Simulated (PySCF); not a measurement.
Compound: C3H10BN.
Cartesian coordinates in Å at the PBE0-D3(BJ)/def2-SVP level; atoms count from 1:
```
atom  x, y, z in Å
B1     2.2703   -0.2366   -0.2358
N2     0.9221   -0.2036   -0.5609
C3    -0.1972    0.0833    0.3193
C4    -0.9309    1.3427   -0.1275
C5    -1.1352   -1.1139    0.4154
H6     2.6054   -0.0067    0.9055
H7     3.0763   -0.4946   -1.1005
H8     0.6387   -0.3963   -1.5175
H9     0.2402    0.2674    1.3140
H10   -1.7620    1.5796    0.5538
H11   -1.3543    1.2119   -1.1377
H12   -0.2475    2.2039   -0.1555
H13   -1.5742   -1.3480   -0.5691
H14   -1.9651   -0.9114    1.1092
H15   -0.5970   -2.0059    0.7679
```

ESP-fitted charges (e) from the PBE0/pcSseg-1 density (PySCF), one withheld:

```json
{"atom": "B1", "bonded to": "N2 H6 H7", "charge": "+0.1431"}
{"atom": "N2", "bonded to": "B1 C3 H8", "charge": "-0.5135"}
{"atom": "C3", "bonded to": "N2 C4 C5 H9", "charge": "+0.6055"}
{"atom": "C4", "bonded to": "C3 H10 H11 H12", "charge": "-0.6506"}
{"atom": "C5", "bonded to": "C3 H13 H14 H15", "charge": "?"}
{"atom": "H6", "bonded to": "B1", "charge": "-0.0902"}
{"atom": "H7", "bonded to": "B1", "charge": "-0.0925"}
{"atom": "H8", "bonded to": "N2", "charge": "+0.2934"}
{"atom": "H9", "bonded to": "C3", "charge": "+0.0058"}
{"atom": "H10", "bonded to": "C4", "charge": "+0.1601"}
{"atom": "H11", "bonded to": "C4", "charge": "+0.1576"}
{"atom": "H12", "bonded to": "C4", "charge": "+0.1564"}
{"atom": "H13", "bonded to": "C5", "charge": "+0.1569"}
{"atom": "H14", "bonded to": "C5", "charge": "+0.1583"}
{"atom": "H15", "bonded to": "C5", "charge": "+0.1545"}
```

Question: What is the charge on C5?

Answer: The charges add up to the total charge, 0. The others sum to +0.6448, which leaves -0.6448 e for C5 (methyl carbon); the computed value is -0.6449, the difference coming from rounding.

Question: Add each hydrogen's charge to the atom that carries it.

Answer: B1 -0.0396, N2 -0.2201, C3 +0.6113, C4 -0.1765, C5 -0.1752.

Question: Across which bond do the charges differ most?

Answer: C3–C4: +0.6055 on C3 against -0.6506 on C4, a difference of 1.2561 e.

Question: Take the bonds between elements whose Pauling electronegativities differ by more than 0.25. In how many does the more electronegative atom carry the lower charge?

Answer: In 9 of 10; it doesn't in C3–H9.

Question: How much positive and how much negative charge does this set hold in all?

Answer: +1.9916 e on 10 atoms and -1.9917 e on 5.

The ESP scheme fits charges at the nuclei, held to the total charge, to the electrostatic potential on points at 1.4 to 2.0 times the van der Waals radii. The structure is a single PBE0-D3(BJ)/def2-SVP conformer in the gas phase; no vibrational or solvent corrections.

Timing: the PBE0/pcSseg-1 NMR shielding run behind this (15 atoms in its input) took 16 s of wall time on one thread of Arm Neoverse V2, with a peak memory of 0.68 GiB. The host was shared with other jobs, which can slow a run.
